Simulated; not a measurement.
`C[SiH2]Br` + `[NH2][ZnH]` → `C[SiH2][NH][ZnH]` + HBr  (ligand exchange at the Si–Br bond)

Calculated with an electronic-structure code (gas phase, PBE0-D4/def2-TZVP geometries, no zero-point term in ΔE). CBS: MP2 limit from def2 TZ/QZ plus the TZ coupled-cluster correction, frozen cores. For Br outer-core shells are correlated without core-valence functions, which leaves a few kJ/mol of doubt a bond. Scalar relativity is left out up to krypton. Each species was taken in one conformer, which may not be the lowest.

| species | CCSD(T)/CBS(def2) energy (Eh) |
| --- | --- |
| `C[SiH2]Br` | -2903.51417 |
| `[NH2][ZnH]` | -1834.88092 |
| `C[SiH2][NH][ZnH]` | -2164.46335 |
| HBr | -2573.91920 |

(1) Work out ΔE.

(2) What do rigid-rotor, harmonic-oscillator terms from PBE0-D4/def2-TZVP frequencies (298.15 K, 1 bar) make of the CCSD(T)/CBS value? (Estimate.)

Largest T1 diagnostic among the species: 0.016.

Results:

(1) ΔE = (-2164.46335) + (-2573.91920) − (-2903.51417) − (-1834.88092) = 0.01254 Eh = +32.9 kJ/mol.

(2) Computed: ΔZPE = -9.4 kJ/mol, ΔH = +25.2 kJ/mol, ΔS = -15 J/(mol·K), ΔG = +29.6 kJ/mol.

From BLYP to BHLYP (50 % exact exchange), in def2-TZVPP and without D4, ΔE moves by −3.4 kJ/mol. The D4 term adds −6.0 kJ/mol with B3LYP and −3.4 kJ/mol with PBE0; it sums over pairs of atoms, weighted by their polarisabilities, and B3LYP, whose exchange is more repulsive, gets the larger term. In def2-TZVPP, CCSD(T) changes the Hartree–Fock value by −8.5 kJ/mol (the triples alone add −0.9 kJ/mol) and MP2 by −4.2 kJ/mol.

B3LYP here is the variant with VWN-RPA as its local correlation; programs differ in this.

Wall times of runs on species here (2 to 11 atoms): PBE0-D4/def2-TZVPP single point (4 runs), 0.5 to 2.9 s each on 2 to 4 threads; PBE0-D4/def2-TZVP relaxation (4 runs), 2.5 to 52 s each on 2 to 4 threads; CCSD(T)/def2-TZVPP single point (2 runs), 0.89 to 24 s each on 2 threads; PBE0-D4/def2-TZVP vibrational analysis (4 runs), 3.5 s to 2.6 min each on 2 to 4 threads. They ran on AMD EPYC 7R13 or Intel Xeon Platinum 8488C (where recorded). Some hosts were shared, so the times are rough. The program was a development build.
